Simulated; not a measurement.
Values are calculated unless marked as measured or tabulated.
Neutral californium, configuration [Xe] 4f14 5d10 5f12 6p6 7s2 (not the ground configuration).

Level of theory: Dirac Kohn-Sham, PBE, spin-unpolarised, spherical densities, finite nucleus; open shells are shared between the two j in proportion to 2j + 1; Fermi nuclear charge, rms radius 5.84 fm (estimated from 0.836 A^(1/3) + 0.57 fm) (a radial shooting solver on a logarithmic mesh with Libxc functionals).

Energy parts (hartree):
part                       energy
total                 -33071.7258
kinetic                41972.3322
electron-nucleus      -86738.8107
Hartree                12234.0961
exchange-correlation    -539.3434

Orbitals (lengths in bohr, moments of r in powers of bohr; <r^-3> diverges for s and p1/2; r(max) is where P^2 peaks; r(90%) holds 90 % of the orbital's charge):
orbital     occ.  eigenvalue (hartree)      <r>  <r^-3>  r(90%)    r(max)
1s1/2          2             -4965.108  0.01240       -  0.0231  0.007213
2s1/2          2             -950.2532  0.05117       -  0.0814   0.04398
2p1/2          2             -919.6436  0.04100       -  0.0700   0.03075
2p3/2          4             -726.1179  0.05208   44570  0.0847   0.04049
3s1/2          2             -244.5579   0.1336       -   0.198    0.1246
3p1/2          2             -230.2793   0.1249       -   0.190    0.1148
3p3/2          4             -184.9529   0.1448   11370   0.217    0.1340
3d3/2          4             -162.3476   0.1244    2037   0.193    0.1025
3d5/2          6             -153.5033   0.1301    1507   0.201    0.1075
4s1/2          2             -64.46698   0.2887       -   0.414    0.2764
4p1/2          2             -57.84291   0.2858       -   0.414    0.2716
4p3/2          4             -45.65510   0.3239    3108   0.467    0.3081
4d3/2          4             -35.14265   0.3182   529.7   0.471    0.2949
4d5/2          6             -32.95471   0.3293   380.3   0.486    0.3050
4f5/2          6             -19.10263   0.3132   97.57   0.482    0.2557
4f7/2          8             -18.50318   0.3185   90.50   0.489    0.2601
5s1/2          2             -14.61002   0.5906       -   0.833    0.5650
5p1/2          2             -11.90757   0.6095       -   0.867    0.5774
5p3/2          4              -8.82060   0.6906   781.7   0.982    0.6508
5d3/2          4              -4.85818   0.7601   113.0    1.10    0.6923
5d5/2          6              -4.40132   0.7883   79.55    1.15    0.7157
6s1/2          0              -2.05472    1.311       -    1.87     1.194
6p1/2          2              -1.26450    1.465       -    2.12     1.297
6p3/2          4              -0.79502    1.745   109.7    2.54     1.513
5f5/2    5.14286              -0.16717    1.201   9.910    1.96    0.8697
7s1/2          2              -0.14935    3.902       -    5.79     3.263
5f7/2    6.85714              -0.11001    1.259   8.766    2.08    0.8888
7p1/2          0              -0.04872    5.444       -    8.33     4.336
6d3/2          0              -0.04604    3.469   4.449    5.84     2.252
6d5/2          0              -0.02992    3.948   2.549    6.74     2.465

The highest occupied level is 5f7/2 at -2.993 eV. The configuration is held as typed, so some empty levels lie below it. Summed over all electrons, <r^2> = 91.48 bohr^2, which gives a Langevin (diamagnetic) susceptibility term of -72.5 x 10^-6 cm^3/mol. The density falls to 0.001 e/bohr^3 at r = 5.08 bohr. The electron density at the nucleus is 1.027e+07 e/bohr^3.

Run on one thread of a shared host, so times are rough (Arm Neoverse N1): 0.3 s of CPU time, 0.3 s wall, 16 iterations on 2440 mesh points.
